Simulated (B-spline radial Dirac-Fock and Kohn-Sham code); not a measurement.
## Pa⁴⁺: non-radiative channels of the N4 vacancy

System: protactinium as Pa⁴⁺, configuration [Rn] 5f1.

Input of the calculation (task.json; shells as n, l, electrons):

```json
{"items": [{
  "Z": 91,
  "q": 4,
  "cfg": [[1, 0, 2], [2, 0, 2], [2, 1, 6], [3, 0, 2], [3, 1, 6], [3, 2, 10], [4, 0, 2], [4, 1, 6], [4, 2, 10], [4, 3, 14], [5, 0, 2], [5, 1, 6], [5, 2, 10], [5, 3, 1], [6, 0, 2], [6, 1, 6]],
  "A": 231,
  "rrms": 5.6995,
  "do": ["binding", "quiet", "decay"],
  "holes": ["K", "L1", "L2", "L3", "M1", "M2", "M3", "M4", "M5", "N1", "N2", "N3", "N4", "N5", "N6", "N7"]
}]}
```

Run with: `python xray_run.py task.json out`

Model: independent-particle rates on relativistic LDA orbitals of the hole state (multipoles up to L = 3, Coulomb Auger matrix elements, transition energies from Dirac-Fock). Program: a radial B-spline solver. Kinetic energies are configuration averages from the vacuum level; the two-hole energies are estimated from single-hole states.

```
transition  kinetic energy (eV)  width (meV)  share (%)
   N4-N7O1                 7.59         58.0        1.1
   N4-N6O2                63.33          669       12.5
   N4-N7O2                73.06          107        2.0
   N4-N6O3                115.1          836       15.6
   N4-N7O3                125.2         53.4        1.0
   N4-N6O4                215.6          811       15.1
   N4-N6O5                223.4          852       15.9
   N4-N7O4                225.4          873       16.3
   N4-N7O5                233.5         37.2        0.7
   N4-O1O4                272.8         78.0        1.5
   N4-N6P1                277.2          157        2.9
   N4-N6P2                300.0          121        2.3
   N4-N6P3                310.6          143        2.7
   N4-O2O4                339.6         52.7        1.0
   N4-O3O4                388.3          111        2.1
   N4-O4O4                487.4         69.8        1.3
   N4-O4O5                494.8          137        2.6
   N4-O4P3                579.5         20.2        0.4
```

Coster-Kronig rates are the weakest part of this model and often come out 1.5 to 2.5 times too large. The listed channels hold 97 % of the non-radiative rate. Summed by principal shells, of 5.37 eV in all: NNO 80.3 %, NOO 10.3 %, NNP 8.4 %, NOP 1.1 %.
